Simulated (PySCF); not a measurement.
`Cc1ccc(C)nn1`, C6H8N2

Molfile (atoms numbered from 1):
```
C6H8N2
     RDKit          3D

 16 16  0  0  0  0  0  0  0  0999 V2000
    2.8284   -0.2743    0.1087 C   0  0  0  0  0  0  0  0  0  0  0  0
    1.3378   -0.1787    0.0954 C   0  0  0  0  0  0  0  0  0  0  0  0
    0.6675    0.7556   -0.7085 C   0  0  0  0  0  0  0  0  0  0  0  0
   -0.7057    0.7699   -0.6552 C   0  0  0  0  0  0  0  0  0  0  0  0
   -1.3306   -0.1511    0.1988 C   0  0  0  0  0  0  0  0  0  0  0  0
   -2.8172   -0.2157    0.3292 C   0  0  0  0  0  0  0  0  0  0  0  0
   -0.6254   -0.9999    0.9244 N   0  0  0  0  0  0  0  0  0  0  0  0
    0.6737   -1.0137    0.8738 N   0  0  0  0  0  0  0  0  0  0  0  0
    3.2000   -0.5005   -0.8898 H   0  0  0  0  0  0  0  0  0  0  0  0
    3.2631    0.6728    0.4248 H   0  0  0  0  0  0  0  0  0  0  0  0
    3.1344   -1.0586    0.7946 H   0  0  0  0  0  0  0  0  0  0  0  0
    1.2218    1.4330   -1.3422 H   0  0  0  0  0  0  0  0  0  0  0  0
   -1.2941    1.4589   -1.2441 H   0  0  0  0  0  0  0  0  0  0  0  0
   -3.0839   -0.9933    1.0386 H   0  0  0  0  0  0  0  0  0  0  0  0
   -3.2070    0.7400    0.6764 H   0  0  0  0  0  0  0  0  0  0  0  0
   -3.2706   -0.4353   -0.6363 H   0  0  0  0  0  0  0  0  0  0  0  0
  1  2  1  0
  2  3  2  0
  3  4  1  0
  4  5  2  0
  5  6  1  0
  5  7  1  0
  7  8  2  0
  8  2  1  0
  1  9  1  0
  1 10  1  0
  1 11  1  0
  3 12  1  0
  4 13  1  0
  6 14  1  0
  6 15  1  0
  6 16  1  0
M  END
```

The calculation used GIAO KT3/pcSseg-1 magnetisability, rotational g tensor and spin-rotation constants, non-relativistic, gas phase (PySCF 2.14.0). Geometry: GFN2-xTB.

Problem. What are the magnetisability and the molar susceptibility?

Solution. Isotropic -1077 × 10⁻³⁰ J/T², or -64.8 × 10⁻⁶ cm³/mol; principal values -1690, -784, -755 × 10⁻³⁰ J/T², anisotropy 921 × 10⁻³⁰ J/T² (root of half the summed squared differences of the principal values). The susceptibility is in cgs units.

Problem. Split it along the inertial axes a, b, c into diamagnetic and paramagnetic parts about the centre of mass, with the quadrupole moment.

Solution. 
```
axis  χ (10⁻⁶ cm³/mol)  diamagnetic (10⁻⁶ cm³/mol)  paramagnetic (10⁻⁶ cm³/mol)  summed x² of all electrons (Å²)  quadrupole Θ (D Å)
   a             -47.2                      -308.7                        261.5                            201.7               +8.60
   b             -45.5                      -911.4                        865.9                             59.6               -5.81
   c            -101.8                     -1108.6                       1006.8                             13.1               -2.79
```
Anisotropies 2χaa − χbb − χcc = +52.8 and 2χbb − χaa − χcc = +58.1 × 10⁻⁶ cm³/mol. Θ is traceless in Buckingham's convention.

Problem. And the rotational g tensor?

Solution. 
| axis | rotational constant (GHz) | g | nuclear part | electronic part |
| --- | --- | --- | --- | --- |
| a | 5.6818 | -0.1058 | 0.5921 | -0.6979 |
| b | 1.5521 | -0.0240 | 0.6073 | -0.6314 |
| c | 1.2378 | +0.0126 | 0.5980 | -0.5854 |

Asymmetric top; isotopes 12C, 1H, 14N; no vibrational averaging.

Timing: the PySCF run behind this (16 atoms in its input) needed 56 s on one thread of Arm Neoverse N1, with a peak memory of 0.66 GiB. The host was shared, so the time is rough.
